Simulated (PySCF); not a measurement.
**Sm(CO3) at several levels of theory**

Computed with PySCF 2.14.0 (density fitting, no spin-orbit coupling) at the geometry relaxed with PBE0:

```xyz
5
Sm(CO3) (singlet in the valence; each metal's 4f electrons, 6 of them, lie in its core potential, out of spins and levels)
Sm    0.0000    0.0000   -0.4853
O     1.1106    0.0000    1.4243
O    -1.1106    0.0000    1.4243
C     0.0000    0.0000    2.1871
O     0.0000    0.0000    3.3914
```

```
 level                                                 basis    state  HOMO (eV)  gap (eV)  charge on Sm1 (e)  population of f-type functions on Sm1 (polarisation alone where 4f lies in the core)  dipole about the centre of mass (D)  largest force component (eV/Å)
  PBE0     Sm lcecp-0-SVP with ECP52, O def2-SVP, C def2-SVP  singlet          –         –               0.96                                                                                  0.04                                13.36                            0.00
revPBE                                              the same  singlet          –         –               0.83                                                                                  0.04                                12.19                            1.54
  PBE0  Sm lcecp-0-TZVP with ECP52, O def2-TZVP, C def2-TZVP  singlet          –         –               1.17                                                                                  0.05                                13.96                            0.46
```

In the lcecp rows the 4f levels are missing from HOMO and gap, and the state counts the valence alone.

Charges are Mulliken's, which hang on the basis. The relaxation used the grid (50, 194), these runs (75, 302) or, all-electron (x2c bases, spin-free X2C Hamiltonian), (99, 590).

What does wB97X with Sm lcecp-0-SVP with ECP52, O def2-SVP, C def2-SVP give here?

state singlet, charge on Sm1 (e) 1.01, population of f-type functions on Sm1 (polarisation alone where 4f lies in the core) 0.04, dipole about the centre of mass (D) 14.09, largest force component (eV/Å) 0.22. Time: 8.1 s on 2 threads of Arm Neoverse V1, with other jobs on the host, from an already converged density.

An lcecp potential fixes the number of 4f electrons, so in runs with it no electron can move into or out of that shell.
